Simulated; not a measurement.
Compare A (`CBN(C)C`) with its isomer B (`BNC(C)C`).

Calculated with an electronic-structure code (gas phase, PBE0-D4/def2-TZVP geometries, no zero-point term in ΔE). CBS: MP2 limit from def2 TZ/QZ plus the TZ coupled-cluster correction, frozen cores. DFT in def2-TZVPP. B3LYP here is the variant with VWN-RPA as its local correlation; programs differ in this. Each species was taken in one conformer, which may not be the lowest.

Task: Which isomer does CCSD(T)/CBS put lower? Give the gap. (Best estimate.)

Result: Computed: B, by 2.6 kJ/mol.

Task: Give E(B) − E(A) in kJ/mol with r2SCAN-D4, MP2/def2-TZVPP, B3LYP-D4, HF/def2-TZVPP, PBE0-D4, PBE-D4, CCSD(T)/def2-TZVPP. (Best estimate.)

Result: The calculation gave: r2SCAN-D4 2.1, MP2/def2-TZVPP -3.1, B3LYP-D4 2.3, HF/def2-TZVPP -5.4, PBE0-D4 2.5, PBE-D4 4.6, CCSD(T)/def2-TZVPP -2.0. The order is the other way round with r2SCAN-D4, B3LYP-D4, PBE0-D4, PBE-D4.

Task: Does the order hold for the free energy at 298.15 K (harmonic terms from PBE0-D4)? (An estimate is asked.)

Result: Computed: Too close to call: G(B) − G(A) = -1.0 kJ/mol, for one conformer each.

Largest T1 diagnostic: 0.012.

Leaving LDA and LC-ωPBE aside and taking each functional with its dispersion term where it has one, the values, not all of them listed here, spread over 6.0 kJ/mol, from ωB97X-V to PBE-D4. From BLYP to BHLYP (50 % exact exchange), in def2-TZVPP and without D4, E(B) − E(A) moves by −4.1 kJ/mol.

Wall-clock times of runs on species here (15 atoms): PBE-D4/def2-TZVPP single point (2 runs), 2.5 to 5.5 s each on 2 to 4 threads; CCSD(T)/def2-TZVPP single point (2 runs), 10 s to 11 min each on 2 to 4 threads, plus one NVIDIA H100 GPU for one of the runs. The processor was Arm Neoverse V2 (where recorded). Some hosts and some GPUs were shared with other jobs. The program was a development build.
